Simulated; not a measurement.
Trial structure: Ga2(mu-Cl)2F4 (intended: bonds 4 Cl–Ga, 4 F–Ga), positions of Ga1 and Cl6 exchanged; pre-relaxed with GFN2-xTB. The geometry shown is the pre-relaxed one.

```xyz
8

Ga     0.3261     0.9540    -1.1373
Ga    -0.4672    -0.9859     1.1282
Cl    -0.3349    -0.2771     3.0542
F      0.2697     2.6067    -0.6226
F      1.1376     0.6201    -2.6263
Cl    -1.5534    -0.0991    -0.6558
F      1.1856    -0.1433     0.1827
F     -0.5635    -2.6755     0.6768
```
Charge 0, spin multiplicity 1.

The numbers are results of PBE0/def2-SVP, restricted, not measurements.

After 11 energy evaluations the energy has fallen by 37.78 kJ/mol and it keeps the bonding that the shown geometry already has, which is not the intended one. The end point (C1): minimum.

Final geometry:
```xyz
8

Ga     0.3915     0.9959    -1.1347
Ga    -0.3487    -1.0188     1.0782
Cl    -0.6876    -0.3701     3.0569
F      0.5167     2.6591    -0.6733
F      0.8954     0.3684    -2.6659
Cl    -1.6504     0.1203    -0.4969
F      1.1056    -0.0827     0.2617
F     -0.2226    -2.6721     0.5738
```

The intended structure (bonds 4 Cl–Ga, 4 F–Ga) lies 38.85 kJ/mol higher at this level. Bonds are judged by distance (1.2 times the sum of covalent radii, 1.32 for bridging hydrogen, 1.5 where pieces are held stiffly; atoms across a flat four-ring of two O, N, S or halogen bridges, and doubly bridged s-block atoms, are not joined).
